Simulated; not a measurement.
A set of 12 reactions (substitution), with CCSD(T)/CBS values in kJ/mol:

| reaction | ΔE |
| --- | --- |
| `[CH3][Ge]([CH3])([CH3])[CH3]` + `O[AsH][SiH3]` → `CO[AsH][SiH3]` + `[CH3][GeH]([CH3])[CH3]` | 85.8 |
| `NC(=O)[SiH2]F` + `N[SiH3]` → `NC(=O)N[SiH3]` + `F[SiH3]` | -24.4 |
| `N[SiH2]C(=O)O` + CH₃SH → `CSC(=O)O` + `N[SiH3]` | 8.6 |
| `C=C[CH2][AlH][Cl]` + `C=CN[SiH3]` → `C=CCN([SiH3])C=C` + `[AlH2][Cl]` | 68.6 |
| `CC(F)OCCF` + `O[SiH2][SeH]` → `FCO[SiH2][SeH]` + `COC(C)F` | 23.5 |
| `CC1=CCCC1` + `[NH]=[W](=[NH])([OH])[Cl]` → `C[O][W](=[NH])(=[NH])[Cl]` + `C1=CCCC1` | 62.1 |
| `CCC(O)(F)F` + `[OH][In]([F])[F]` → `CC[O][In]([F])[F]` + `OC(F)F` | 72.9 |
| `FCCCF` + `N[SiH2]F` → `FCN[SiH2]F` + `CCF` | 13.4 |
| `BC(B)=C` + `C1N[SiH2]1` → `BC(=C)N1C[SiH2]1` + BH₃ | 49.9 |
| `[CH3][In]([OH])[Cl]` + `[CH3][Sn][OH]` → `C[O][Sn][CH3]` + `[OH][InH][Cl]` | 86.7 |
| `FCCCF` + HCl → `FCCCCl` + H–F | -26.2 |
| `CC(=N)S` + HI → `N=C(S)I` + CH₄ | 18.1 |

Program: an electronic-structure code. Geometries: PBE0-D4/def2-TZVP. ΔE: electronic, gas phase. CBS: MP2 limit from def2 TZ/QZ plus the TZ coupled-cluster correction, frozen cores. This one scheme is used for every species. DFT in def2-TZVPP. B3LYP here is the variant with VWN-RPA as its local correlation; programs differ in this. def2 core potentials past Kr. For As, Ge, I, In, Se, Sn, W outer-core shells are correlated without core-valence functions, which leaves a few kJ/mol of doubt a bond. Scalar relativity is left out up to krypton. One conformer a species, not always the lowest.

Q: Give the mean, mean absolute and largest difference (level minus CCSD(T)/CBS, kJ/mol) for: PBE0-D4, ωB97X-V, ωB97M-V, PBE, PBE0, B3LYP, HF/def2-TZVPP, MP2/def2-TZVPP, SCS-MP2/def2-TZVPP, CCSD(T)/def2-TZVPP, HF/def2-QZVPP, MP2/def2-QZVPP, SCS-MP2/def2-QZVPP, HF/CBS(def2). (Best estimate.)

A: Computed: 
```csv
level,mean,mean absolute,largest
PBE0-D4,-1.8,5.2,11.6
ωB97X-V,-1.9,5.4,12.9
ωB97M-V,0.4,3.7,10.2
PBE,-1.7,7.7,17.8
PBE0,-0.2,5.3,16.6
B3LYP,-2.2,6.7,17.9
HF/def2-TZVPP,-2.9,12.5,24.3
MP2/def2-TZVPP,-0.5,3.8,6.8
SCS-MP2/def2-TZVPP,-2.0,2.7,-4.6
CCSD(T)/def2-TZVPP,-0.9,2.8,6.4
HF/def2-QZVPP,-3.1,12.7,24.1
MP2/def2-QZVPP,0.0,4.4,8.9
SCS-MP2/def2-QZVPP,-1.4,1.7,-3.4
HF/CBS(def2),-3.1,12.7,24.1
```

The largest T1 diagnostic in the set is 0.020, for `[NH]=[W](=[NH])([OH])[Cl]` (customary mark 0.02).

CCSD(T)/CBS is a level of theory with its own doubt, and the functionals carry their triple-zeta basis error, so these figures describe this set and don't rank the functionals.

Wall times of runs on species here (2 to 18 atoms): PBE0-D4/def2-TZVPP single point (46 runs), 0.15 to 11 s each on 2 to 4 threads, plus one NVIDIA H100 GPU for 5 of the runs; CCSD(T)/def2-QZVPP single point (12 runs), 0.75 to 49 s each on 2 to 4 threads, plus one NVIDIA H100 GPU for 3 of the runs; PBE0-D4/def2-TZVP relaxation (46 runs), 0.65 s to 2.6 min each on 2 to 4 threads, plus one NVIDIA H100 GPU for 7 of the runs; PBE0-D4/def2-TZVP vibrational analysis (35 runs), 1.2 s to 13 min each on 2 to 4 threads, plus one NVIDIA H100 GPU for 3 of the runs. They ran on various AMD EPYC, Arm Neoverse and Intel Xeon processors (where recorded). Some hosts and some GPUs were shared, so the times are rough. The program was a development build.
